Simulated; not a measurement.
Family: Si29H36, surface. Isolated molecules, 0 K electronic values unless said otherwise. Each species was relaxed from one start; no search for lower structures was made at this level.

The dipole moment from two functionals at the same geometries (PBE-D3(BJ)/def2-SVP), both: PBE-D3(BJ)/def2-SVP and CAM-B3LYP-D3(BJ)/def2-SVP.

```json
[
 {"species": "unchanged dot (Si29H36 nanodot)", "PBE-D3(BJ)/def2-SVP (D)": "0.00", "CAM-B3LYP-D3(BJ)/def2-SVP (D)": "0.00"},
 {"species": "one SiH2 replaced by Si=O (Si29H34O (one Si=O double bond))", "PBE-D3(BJ)/def2-SVP (D)": "4.79", "CAM-B3LYP-D3(BJ)/def2-SVP (D)": "5.48"},
 {"species": "one SiH2 replaced by Si=S (Si29H34S (one Si=S double bond))", "PBE-D3(BJ)/def2-SVP (D)": "4.23", "CAM-B3LYP-D3(BJ)/def2-SVP (D)": "4.93"},
 {"species": "one H replaced by F (Si29H35-F)", "PBE-D3(BJ)/def2-SVP (D)": "1.35", "CAM-B3LYP-D3(BJ)/def2-SVP (D)": "1.52"},
 {"species": "one H replaced by Cl (Si29H35-Cl)", "PBE-D3(BJ)/def2-SVP (D)": "1.36", "CAM-B3LYP-D3(BJ)/def2-SVP (D)": "1.55"},
 {"species": "one H replaced by CH3 (Si29H35-CH3)", "PBE-D3(BJ)/def2-SVP (D)": "1.04", "CAM-B3LYP-D3(BJ)/def2-SVP (D)": "0.90"}
]
```

Over these rows, drawn at random from the members with no instability flagged (it was tested for open shells, ions and some series alone), PBE minus CAM-B3LYP-D3(BJ): mean -0.27 D, from -0.70 D to +0.14 D.
